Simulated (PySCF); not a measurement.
**What settings do to a single point of [Gd(CH3)2]+**

The sound run of [Gd(CH3)2]+ (singlet in the valence; each metal's 4f electrons, 7 of them, lie in its core potential, out of spins and levels) uses PySCF 2.14.0, RKS TPSS, Gd lcecp-1-SVP with ECP53, C def2-SVP, H def2-SVP; non-relativistic Hamiltonian with scalar-relativistic core potentials where named; density fitting; no spin-orbit coupling, grid (50, 194), threshold 1e-8 Eh and 55 cycles, at the relaxed geometry:

```xyz
9

Gd    1.3206    0.7016    0.0018
C     0.0123    0.0056    1.7661
H    -0.8957   -0.5264    1.4156
H     0.5662   -0.6850    2.4394
H    -0.3232    0.8619    2.3916
C     0.0232    0.0152   -1.7772
H    -0.9959    0.4530   -1.7119
H     0.4452    0.2859   -2.7678
H    -0.1103   -1.0883   -1.7577
```

There Gd1 has a Mulliken charge of 1.25 e and the dipole about the centre of mass is 3.46 D. Each run below changes one thing and starts from free metal ions and neutral atoms unless it says otherwise; with 55 cycles, smearing, a level shift and second-order steps follow where DIIS fails, and their cycles count. Energy shifts count from the sound run. On f atoms grids over 110 angular points are at least (60, 302).

| change | outcome | cycles | energy shift (eV) | largest force component (eV/Å) | charge on Gd1 (e) | dipole about the centre of mass (D) |
| --- | --- | --- | --- | --- | --- | --- |
| H8 put 0.8 Å from Gd1, limit 91 cycles | not converged | 91 | – | – | – | – |
| threshold 1e-05 | converged | 8 | 0.0000 | 0.01 | 1.25 | 3.47 |
| all coordinates × 1.05 | converged | 10 | 0.40 | 1.50 | 1.29 | 3.82 |
| cycle limit 5 | not converged | 5 | – | – | – | – |

Problem. How does the run with this change end: grid (99, 590)?

Solution. outcome converged, cycles 10, energy shift (eV) 0.0036, largest force component (eV/Å) 0.02, charge on Gd1 (e) 1.25, dipole about the centre of mass (D) 3.46.

Forces carry noise of the integration grid, about 0.01 to 0.03 eV/Å.

No frequency check is given that shows the relaxed geometry to be a minimum. An lcecp potential fixes the number of 4f electrons, so in runs with it no electron can move into or out of that shell.

Run times: 7 timed runs behind this (inputs of 9 atoms; 2 unconverged or failed) lasted 2.1 s to 2.4 min of wall time each (median 17 s), on 2 threads of Arm Neoverse V1. The hosts were shared, so the times are rough.
